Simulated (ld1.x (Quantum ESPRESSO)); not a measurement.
# Sm (Z = 62): variants of one TM potential

Base potential:

```json
{"Element": "samarium (Sm)", "Generator": "ld1.x (Quantum ESPRESSO) 7.5", "Type": "norm-conserving Troullier–Martins (Kleinman–Bylander form)", "Functional": "PBE", "Relativity": "non-relativistic", "Frozen core": "[Kr]", "Valence charge": "26", "Reference configuration": "4d10 4f6 5s2 5p6 5d0 6s2 6p0", "Partial waves": "5s (bound): rc 2.15 bohr; 5p (bound): rc 2.35 bohr; 4d (bound): rc 0.85 bohr; 4f (bound): rc 1.10 bohr", "Local potential": "the f channel", "Core correction": "none"}
```

Occupied shells without a wave of their own: 6s. They enter only through the test configuration that unscreens the potential.

All-electron outer shells of the reference configuration (PBE, non-relativistic, ld1.x):

```tsv
shell	level (eV)	outermost node (bohr)	outermost maximum (bohr)
4s	-296.01	0.32	0.57
4p	-236.53	0.31	0.58
4d	-131.13	0.28	0.59
5s	-38.24	0.73	1.35
5p	-22.66	0.75	1.47
4f	-5.71	–	0.60
6s	-3.38	1.81	3.95
5d	-2.30	0.84	2.11
6p	-1.35	2.10	5.00
```

Cutoffs, loose and tight: the cutoffs (Ry, on a coarse ladder) from which the occupation-weighted sum of valence levels, in a spherical-Bessel basis at the reference potential, stays within 10 and 1 mRy of its value at 400 Ry. They do not see the model core or the augmentation charge, which bear on the density cutoff. Test errors are all-electron minus pseudo excitation energies from the reference, over the configurations 4d10 4f6 5s2 5p6 5d0 6s1 6p0; 4d10 4f6 5s2 5p6 5d0 6s0 6p0; 4d10 4f5 5s2 5p6 5d0 6s0 6p0; 4d10 4f5 5s2 5p6 5d1 6s2 6p0; 4d9 4f6 5s2 5p6 5d0 6s2 6p0; 4d10 4f6 5s2 5p6 5d0 6s1 6p1; 4d10 4f6 5s2 5p6 5d0.5 6s1.5 6p0. A dash means not determined; rows that change the core or the reference have their own tests. The largest error is taken over the tests solved by every variant that gives reliable tests at all: 4d10 4f6 5s2 5p6 5d0 6s0 6p0; 4d10 4f6 5s2 5p6 5d0 6s1 6p0; 4d10 4f6 5s2 5p6 5d0.5 6s1.5 6p0.

A true bound ghost makes a file unfit for plane-wave use even where its test errors are small: the radial tests pick states by their node count and pass the ghost by. Where a test does run into it, the solver fails or the error is huge.

| change | outcome | cutoff, loose | cutoff, tight | bound ghosts | largest test error (meV) |
| --- | --- | --- | --- | --- | --- |
| base | generated | 300 Ry | over 300 Ry | s, p | +220 |
| reference 4d10 4f6 5s2 5p6 5d0 6s1 6p1 | failed: run_pseudo: Errors in PS-KS equation | – | – | – | – |
| wave 5s (bound): rc 2.15 bohr becomes 5s (bound): rc 2.84 bohr | generated | 300 Ry | over 300 Ry | s, p | -99 |
| all radii scaled by about 1.22 (s 2.64, p 2.88, d 1.04, f 1.34 bohr) | failed: the pseudo-atom did not reach self-consistency | – | – | – | – |
| wave 4d (bound): rc 0.85 bohr becomes 4d (bound): rc 1.10 bohr | generated | 300 Ry | over 300 Ry | s, p | +220 |
| scalar-relativistic | failed: the pseudo-atom did not reach self-consistency | – | – | – | – |
| functional BLYP | generated | 300 Ry | over 300 Ry | s, p | +229 |
| core [Kr] 4d10 5s2, valence charge 14; reference 4f6 5p6 5d0 6s1 6p1; waves now 6s (bound): rc 1.60 bohr; 5p (bound): rc 2.20 bohr; 5d (bound): rc 3.70 bohr; 4f (bound): rc 1.45 bohr; local potential all-electron potential smoothed inside 3.15 bohr (lloc = -1) | failed: run_pseudo: Errors in PS-KS equation | – | – | – | – |
| wave 5p (bound): rc 2.35 bohr becomes 5p (bound): rc 3.02 bohr | generated | 300 Ry | over 300 Ry | s, p | +220 |
| local potential the s channel | failed: the pseudo-atom did not reach self-consistency | – | – | – | – |

Run times: 10 timed runs behind this (5 unconverged or failed) lasted 0.8 to 7.8 s of wall time each (median 3.1 s), on one thread (processor not recorded).
